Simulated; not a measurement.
`[O]1[SiH2][SnH2]1` + `C=C(O)C(=C)F` → `F[SiH]1[O][SnH2]1` + `C=CC(=C)O`  (formal exchange of groups at the Si–H bond)

Isolated molecules relaxed with PBE0-D4/def2-TZVP; ΔE leaves out vibrations. CCSD(T)/CBS adds triple-zeta CCSD(T) − MP2 to the extrapolated MP2 energy (def2 sets, frozen cores). DFT in def2-TZVPP. def2 core potentials past Kr. For Sn outer-core shells are correlated without core-valence functions, which leaves a few kJ/mol of doubt a bond. One conformer a species, not always the lowest.

| level | ΔE (kcal/mol) | difference from CCSD(T)/CBS |
| --- | --- | --- |
| B2PLYP | -53.6 | 0.8 |
| PBE0 | -50.6 | 3.8 |
| HF/def2-TZVPP | -54.0 | 0.4 |
| SCS-MP2/def2-TZVPP | -54.6 | -0.2 |
| CCSD/def2-TZVPP | -53.5 | 0.9 |
| CCSD(T)/def2-TZVPP | -53.2 | 1.2 |
| MP2/def2-QZVPP | -56.4 | -2.0 |
| HF/CBS(def2) | -54.6 | -0.2 |
| MP2/CBS(def2) | -56.7 | -2.3 |
| CCSD/CBS(def2) | -54.7 | -0.3 |
| CCSD(T)/CBS | -54.4 | 0 |

Largest T1 diagnostic among the species: 0.017.

From PBE to PBE0 (25 % exact exchange), in def2-TZVPP and without D4, ΔE moves by −1.1 kcal/mol.

CCSD(T)/CBS has its own doubt, a few kJ/mol and more with outer-core shells, so smaller differences from it don't rank the levels.

Wall times of runs on species here (7 to 11 atoms): PBE0-D4/def2-TZVPP single point (4 runs), 2.3 to 9.5 s each on 2 to 4 threads; PBE0-D4/def2-TZVP vibrational analysis (2 runs), 1.9 to 5 min each on 2 threads. They ran on various AMD EPYC and Arm Neoverse processors. The hosts were shared, so the times are rough. The program was a development build.
